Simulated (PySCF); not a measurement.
These are TPSSh-D3(BJ)/def2-TZVP // r2SCAN-D4/def2-SVP in PySCF values and carry that method's errors. Isolated molecules, 0 K electronic values unless said otherwise. 

Reference species: [Ag(CO)(H)] (neutral, multiplicity 1).

| Item | Value |
|---|---|
| charge on the central atom (Mulliken) | -0.04 e |
| mean distance from the central atom to its bonded neighbours | 1.833 Å |
| dipole moment | 3.63 D |

Changed species: [Ag(C2H4)(CH3)] (L = C2H4, X = CH3; the reference has L = CO, X = H).

**Question.** Give the shifts of the charge on the central atom (Mulliken), mean distance from the central atom to its bonded neighbours and dipole moment.

**Answer.** the charge on the central atom (Mulliken) rises by 0.17 e, to 0.13 e; the mean distance from the central atom to its bonded neighbours goes up by 0.402 Å, to 2.235 Å; the dipole moment rises by 0.53 D, to 4.16 D.
